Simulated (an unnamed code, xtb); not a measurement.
**Two isomers of C3H5FSi**

Structure X: `C#C[C@@H](F)[SiH3]`, a singlet. Structure Y: `FC#CC[SiH3]`, a singlet. Both are isolated molecules in the gas phase, relaxed with B3LYP/def2-SVP.

Quicker runs give these differences E(Y) − E(X): GFN2-xTB −5.4 kJ/mol; HF/STO-3G −27.9 kJ/mol (at GFN2-xTB geometries); r2SCAN-D4/def2-SVP +13.3 kJ/mol (at GFN2-xTB geometries).

**Question.** Estimate E(Y) − E(X) at the level CCSD(T)/def2-SVP + ΔMP2/def2-TZVPP.

**Answer.** Calculated at CCSD(T)/def2-SVP + ΔMP2/def2-TZVPP: E(Y) − E(X) = +33.5 kJ/mol, so structure X lies lower.

How the difference moves with the method:

```json
{"level": "GFN2-xTB", "geometry": "GFN2-xTB", "E(Y) − E(X) (kJ/mol)": "−5.4", "departure from the last row (kJ/mol)": "−38.9", "job, with rough time for the two": "optimisation"}
{"level": "HF/STO-3G", "geometry": "GFN2-xTB", "E(Y) − E(X) (kJ/mol)": "−27.9", "departure from the last row (kJ/mol)": "−61.4", "job, with rough time for the two": "single point, 2.2 s"}
{"level": "r2SCAN-D4/def2-SVP", "geometry": "GFN2-xTB", "E(Y) − E(X) (kJ/mol)": "+13.3", "departure from the last row (kJ/mol)": "−20.2", "job, with rough time for the two": "single point, 8.9 s"}
{"level": "B3LYP/def2-SVP", "geometry": "B3LYP/def2-SVP", "E(Y) − E(X) (kJ/mol)": "+15.7", "departure from the last row (kJ/mol)": "−17.9", "job, with rough time for the two": "optimisation, 2.3 min"}
{"level": "HF/def2-SVP", "geometry": "B3LYP/def2-SVP", "E(Y) − E(X) (kJ/mol)": "+24.1", "departure from the last row (kJ/mol)": "−9.4", "job, with rough time for the two": "part of the CCSD(T) run"}
{"level": "MP2/def2-SVP", "geometry": "B3LYP/def2-SVP", "E(Y) − E(X) (kJ/mol)": "+15.4", "departure from the last row (kJ/mol)": "−18.2", "job, with rough time for the two": "part of the CCSD(T) run"}
{"level": "CCSD(T)/def2-SVP", "geometry": "B3LYP/def2-SVP", "E(Y) − E(X) (kJ/mol)": "+19.1", "departure from the last row (kJ/mol)": "−14.5", "job, with rough time for the two": "single point"}
{"level": "CCSD(T)/def2-SVP + ΔMP2/def2-TZVPP", "geometry": "B3LYP/def2-SVP", "E(Y) − E(X) (kJ/mol)": "+33.5", "departure from the last row (kJ/mol)": "", "job, with rough time for the two": "single point, 74 s"}
```

As drawn, both hold the same kinds of bond in the same numbers.

GFN2-xTB, HF/STO-3G put the two in the other order. The largest departure from CCSD(T)/def2-SVP + ΔMP2/def2-TZVPP is that of HF/STO-3G, 61.4 kJ/mol. The last row adds to CCSD(T) the change of the MP2 difference between the two basis sets, here +14.5 kJ/mol, a large step that makes the value less sure.

With harmonic frequencies from B3LYP/def2-SVP (ideal gas, rigid rotor, one conformer each, 298.15 K, 1 atm): the zero-point term adds +1.7 kJ/mol; ΔH is +35.4 and ΔG +34.3 kJ/mol.

The correlated steps freeze 9 core orbitals. Mirror images aren't counted in ΔG. Programs: unnamed code, xtb 6.7.1; the last row on 2 threads of Intel(R) Xeon(R) Processor @ 2.50GHz (Skylake/Cascade Lake) on a shared host.
